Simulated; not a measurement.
The magnesium ion Mg3+, configuration [He] 2s2 2p5.

Calculated with a radial shooting solver on a logarithmic mesh with Libxc functionals: Dirac Kohn-Sham, LDA (Slater exchange, Perdew-Wang correlation), spin-unpolarised, spherical densities, finite nucleus; open shells fill j = l - 1/2 first; Fermi nuclear charge, rms radius 3.057 fm.

Energy parts (eV):
part                      energy
total                  -5323.185
kinetic                 5326.929
electron-nucleus      -12352.318
Hartree                 2086.833
exchange-correlation    -384.628

Orbitals (lengths in bohr, moments of r in powers of bohr):
orbital,occ.,eigenvalue (eV),<1/r>
1s1/2,2,-1310.770,11.59
2s1/2,2,-128.4283,2.171
2p1/2,2,-96.4967,2.067
2p3/2,3,-96.1728,2.059

The highest occupied level is 2p3/2 at -96.173 eV. For comparison, the ionisation energy in NIST's Atomic Spectra Database is 109.27 eV (semi-empirical). In exact Kohn-Sham theory the highest level is minus the ionisation energy, but local and semilocal functionals leave it too shallow, through self-interaction and a potential that decays too fast; potentials with the right tail come closer. The density falls to 0.001 e/bohr^3 at r = 2.04 bohr.

Beside tabulated values, note that spin-unpolarised runs miss the spin-polarisation part of the exchange energy of open shells.

Time and hardware: the calculation behind this needed 0.04 s on one thread (processor not recorded).
